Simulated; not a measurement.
Species: Re I. Configuration: [Xe] 4f14 5d5 6s2 (the NIST ground configuration). All-electron calculation, scalar-relativistic Kohn-Sham, LDA (Slater exchange, VWN5 correlation), spin-unpolarised, spherical densities, finite nucleus; Fermi nuclear charge, rms radius 5.3698 fm. Program: a radial shooting solver on a logarithmic mesh with Libxc functionals.

Unscreened Slater integrals over Kohn-Sham orbitals (eV).

F0(5d,5d): 12.898
F2(5d,5d): 6.4477
F4(5d,5d): 4.1811
F0(5d,6s): 9.4099
G2(5d,6s): 2.6788
F0(5d,4f): 17.150
F2(5d,4f): 3.6820
F4(5d,4f): 1.6866
G1(5d,4f): 1.3274
G3(5d,4f): 1.1709
G5(5d,4f): 0.91606
F0(5d,5p): 15.435
F2(5d,5p): 7.1611
G1(5d,5p): 8.3246
G3(5d,5p): 5.0984
F0(6s,6s): 8.0471
F0(6s,4f): 10.642
G3(6s,4f): 0.27431
F0(6s,5p): 10.133
G1(6s,5p): 0.70425
F0(4f,4f): 43.175
F2(4f,4f): 20.978
F4(4f,4f): 13.257
F6(4f,4f): 9.5648
F0(4f,5p): 24.921
F2(4f,5p): 7.8867
G2(4f,5p): 3.3663
G4(4f,5p): 2.7433
F0(5p,5p): 20.295
F2(5p,5p): 10.908

Derived for the open shells (J is the average intra-shell exchange parameter used in DFT+U). 5d: Racah B = F2/49 - 5 F4/441 = 0.08418 eV, C = 35 F4/441 = 0.3318 eV, C/B = 3.94, F4/F2 = 0.648, J = (F2 + F4)/14 = 0.7592 eV.

The run behind this took 0.2 s of wall time on one thread (processor not recorded).
